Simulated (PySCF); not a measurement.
The same groups moved round the core (propene cyano+silyl). All species are isolated molecules in the gas phase. One relaxed conformer stands for each flexible species; it need not be the lowest. Strings in code marks are SMILES.

The LUMO from two functionals at the same geometries (B3LYP-D3(BJ)/def2-TZVP), both in PySCF: PBE-D3(BJ)/def2-TZVP and B3LYP-D3(BJ)/def2-TZVP. B3LYP has the VWN-RPA correlation part, as in Gaussian. 

```csv
species,PBE-D3(BJ)/def2-TZVP (eV)
`C=C(C#N)C[SiH3]`,-2.43
`C=C([SiH3])CC#N`,-1.92
`C=C[C@@H]([SiH3])C#N`,-1.61
`C/C(C#N)=C/[SiH3]`,-2.63
`C/C(C#N)=C\[SiH3]`,-2.77
`C/C([SiH3])=C\C#N`,-2.68
`C/C=C(/[SiH3])C#N`,-2.50
`C/C=C(\[SiH3])C#N`,-2.59
`N#C/C=C/C[SiH3]`,-2.38
`C(/[SiH3])=C\CC#N`,-1.92
```

What does B3LYP-D3(BJ)/def2-TZVP give for each?


- `C=C(C#N)C[SiH3]`: -1.70
- `C=C([SiH3])CC#N`: -1.13
- `C=C[C@@H]([SiH3])C#N`: -0.83
- `C/C(C#N)=C/[SiH3]`: -1.90
- `C/C(C#N)=C\[SiH3]`: -2.06
- `C/C([SiH3])=C\C#N`: -1.95
- `C/C=C(/[SiH3])C#N`: -1.76
- `C/C=C(\[SiH3])C#N`: -1.86
- `N#C/C=C/C[SiH3]`: -1.65
- `C(/[SiH3])=C\CC#N`: -1.12
Over these rows, drawn at random from the members with no instability flagged (it was tested for open shells, ions and some series alone), PBE minus B3LYP-D3(BJ): mean -0.75 eV, from -0.80 eV to -0.71 eV.
